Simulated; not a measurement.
`CB[Si]1(N)C=N1` + `[GaH2][SnH3]` → `C[BH][SnH2][GaH2]` + `N[SiH]1C=N1`  (formal exchange of groups at a B–Si bond)

Gas-phase electronic energies from the program, PBE0-D4/def2-TZVP geometries. CBS: MP2 limit from def2 TZ/QZ plus the TZ coupled-cluster correction, frozen cores. Functionals use def2-TZVPP. B3LYP here is the variant with VWN-RPA as its local correlation; programs differ in this. Elements past krypton have def2 core potentials. For Ga, Sn outer-core shells are correlated without core-valence functions, which leaves a few kJ/mol of doubt a bond. Scalar relativity is left out up to krypton. Each species was taken in one conformer, which may not be the lowest.

Problem. Is it downhill or uphill in electronic energy at CCSD(T)/CBS, and by how much? (An estimate is asked.)

Solution. The calculation gave: Downhill: ΔE = -2.4 kcal/mol.

Problem. What do these levels give: PBE-D4, r2SCAN-D4, ωB97X-V, ωB97M-V, PBE, r2SCAN, B3LYP, SCS-MP2/def2-TZVPP, HF/def2-QZVPP, HF/CBS(def2), MP2/CBS(def2), CCSD/CBS(def2)? (Best estimate.)

Solution. Computed: PBE-D4 2.8, r2SCAN-D4 1.6, ωB97X-V -0.5, ωB97M-V -0.9, PBE 2.6, r2SCAN 1.5, B3LYP 0.5, SCS-MP2/def2-TZVPP -2.7, HF/def2-QZVPP -3.0, HF/CBS(def2) -3.0, MP2/CBS(def2) -4.4, CCSD/CBS(def2) -3.2 kcal/mol.

Largest T1 diagnostic among the species: 0.018.

From PBE to PBE0 (25 % exact exchange), in def2-TZVPP and without D4, ΔE moves by −2.0 kcal/mol.

Wall times of runs on species here (7 to 13 atoms): PBE-D4/def2-TZVPP single point (4 runs), 1.9 to 12 s each on 2 to 4 threads, plus one NVIDIA H100 GPU for one of the runs; PBE0-D4/def2-TZVP vibrational analysis (3 runs), 66 s to 3.1 min each on 2 threads, plus one NVIDIA H100 GPU for one of the runs. They ran on various AMD EPYC and Arm Neoverse processors. The hosts and some GPUs were shared, so the times are rough. The program was a development build.
